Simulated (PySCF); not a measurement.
One of the candidates below gave these computed data.

All candidates are C7H11NOSi.

* Dipole: 3.87 D [PBE0/pcSseg-1]
* 1H NMR: chemical shifts (computed TMS as zero) by class: 6.06 (1 H), 4.99 (2 H), 2.06 (3 H), 0.80 (2 H), 0.19 (2 H), -0.03 (1 H) ppm [GIAO PBE0/pcSseg-1]
* Rotational structure: rotational constants A, B, C: 1.900, 0.604, 0.479 GHz [GFN2-xTB]
* 13C NMR: chemical shifts (computed TMS as zero) by class: 135.4 (1 C), 131.3 (1 C), 120.6 (1 C), 14.7 (1 C), 5.1 (2 C), -6.3 (1 C) ppm [GIAO PBE0/pcSseg-1]
* NMR, other nuclei: isotropic shieldings of nuclei other than C and H, by class: -50 (1 N), 239 (1 O), 356 (1 Si) ppm [GIAO PBE0/pcSseg-1]

Electronic properties: PySCF, gas phase, density fitting. Levels stand in brackets. Geometry: GFN2-xTB, one conformer, isolated molecule. Each NMR value is the plain mean over a class of atoms that symmetry, rotation or inversion makes alike.

Problem. Which candidate is it?
A. `C/C=C(/C#N)O[SiH2]C1CC1`
B. `C=C(C)[SiH2]O/C(C#N)=C/C`
C. `C=C[C@@]1(C#N)CC[SiH2]OC1`
D. `C=C([SiH2]N)C(=O)CC#CC`
E. `C=CCCc1cnoc1[SiH3]`

Solution. A. It is `C/C=C(/C#N)O[SiH2]C1CC1`. Numbering: `[CH3:1]/[CH:2]=[C:3](/[C:4]#[N:5])[O:6][SiH2:7][CH:8]1[CH2:9][CH2:10]1`. Its formula, C7H11NOSi, gives 4 degrees of unsaturation: 1 ring and 3 π bonds in the structure found. 7 carbons fall into 6 classes; from least to most shielded: alkene CH carbon [C2] (135.4 ppm), vinylic carbon bearing oxygen [C3] (131.3 ppm), nitrile carbon [C4] (120.6 ppm), allylic carbon [C1] (14.7 ppm), three-membered-ring carbon [C9/C10] (5.1 ppm, 2 C), ring sp3 carbon bound to silicon [C8] (-6.3 ppm). Hydrogen classes from least to most shielded: 1 H on an alkene CH carbon, C2 (6.06 ppm), 2 H on an oxygen-bound silicon, Si7 (4.99 ppm), 3 H on an allylic carbon, C1 (2.06 ppm, a mean of values up to 1.1 ppm apart in this geometry), 2 H on 2 three-membered-ring carbons, C9/C10 (0.80 ppm), 2 H on 2 three-membered-ring carbons, C9/C10 (0.19 ppm), 1 H on an sp3 carbon bound to silicon, C8 (-0.03 ppm). The other shieldings belong to: -50 ppm, nitrile nitrogen [N5]; 239 ppm, silyl ether oxygen [O6]; 356 ppm, oxygen-bound silicon [Si7]. By its constants the optimised geometry is an asymmetric top.

The others, at the same levels:
- `C=C[C@@]1(C#N)CC[SiH2]OC1` fails: it has 7 carbon classes against 6; its computed 13C shifts are 143.5 (1 C), 128.5 (1 C), 125.9 (1 C), 69.2 (1 C), 38.7 (1 C), 34.8 (1 C), 8.0 (1 C) ppm, 1H shifts are 6.12 (1 H), 5.97 (1 H), 5.92 (1 H), 5.09 (1 H), 4.80 (1 H), 4.59 (1 H), 4.22 (1 H), 2.48 (1 H), 2.21 (1 H), 1.21 (1 H), 0.45 (1 H) ppm and smallest rotational constant is 0.844 GHz (against 0.479 GHz).
- `C=CCCc1cnoc1[SiH3]` fails: it has 7 carbon classes against 6; its computed 13C shifts are 171.0 (1 C), 153.3 (1 C), 145.4 (1 C), 137.0 (1 C), 127.8 (1 C), 41.8 (1 C), 26.6 (1 C) ppm, 1H shifts are 8.17 (1 H), 5.84 (1 H), 5.33 (1 H), 5.07 (1 H), 4.48 (3 H), 2.75 (2 H), 2.29 (2 H) ppm and rotational constant A is 1.337 GHz (against 1.900 GHz).
- `C=C(C)[SiH2]O/C(C#N)=C/C` fails: it has 7 carbon classes against 6; its computed 13C shifts are 143.6 (1 C), 138.1 (1 C), 135.3 (1 C), 127.1 (1 C), 119.3 (1 C), 23.7 (1 C), 17.3 (1 C) ppm, 1H shifts are 6.39 (1 H), 6.18 (1 H), 5.62 (1 H), 5.05 (2 H), 2.16 (3 H), 1.92 (3 H) ppm and rotational constant A is 2.337 GHz (against 1.900 GHz).
- `C=C([SiH2]N)C(=O)CC#CC` fails: it has 7 carbon classes against 6; its computed 13C shifts are 207.8 (1 C), 155.4 (1 C), 145.2 (1 C), 89.3 (1 C), 82.3 (1 C), 33.2 (1 C), 4.9 (1 C) ppm, 1H shifts are 6.87 (1 H), 6.84 (1 H), 5.02 (2 H), 3.52 (2 H), 1.94 (3 H), 0.01 (2 H) ppm and rotational constant A is 1.476 GHz (against 1.900 GHz).

Each candidate is one conformer, not necessarily the lowest. The conformers computed, where there is a choice (atom-mapped SMILES and torsion angles):
- `[CH3:1]/[CH:2]=[C:3](/[C:4]#[N:5])[O:6][SiH2:7][CH:8]1[CH2:9][CH2:10]1`: C2–C3–O6–Si7 -179°, C3–O6–Si7–C8 180°, O6–Si7–C8–C9 -144°
- `[CH2:1]=[CH:2][CH2:3][CH2:4][c:5]1[cH:6][n:7][o:8][c:9]1[SiH3:10]`: C1–C2–C3–C4 116°, C2–C3–C4–C5 -63°, C3–C4–C5–C6 -83°
- `[CH2:1]=[C:2]([CH3:3])[SiH2:4][O:5]/[C:6]([C:7]#[N:8])=[CH:9]/[CH3:10]`: C1–C2–Si4–O5 -6°, C2–Si4–O5–C6 180°, Si4–O5–C6–C7 176°
- `[CH2:1]=[C:2]([SiH2:3][NH2:4])[C:5](=[O:6])[CH2:7][C:8]#[C:9][CH3:10]`: C1–C2–Si3–N4 -16°, C1–C2–C5–O6 -149°, C2–C5–C7–C8 49°, H–N4–Si3–C2 -52°, H–N4–Si3–C2 173°

The conformers of `C=C[C@@]1(C#N)CC[SiH2]OC1` aren't listed.

Timing: 5 timed runs behind this (PBE0/pcSseg-1 NMR shielding; inputs of 21 atoms) took 1.7 to 4 min of wall time each (median 1.9 min), on one thread of various Arm Neoverse and Intel Xeon processors. The hosts were shared with other jobs.
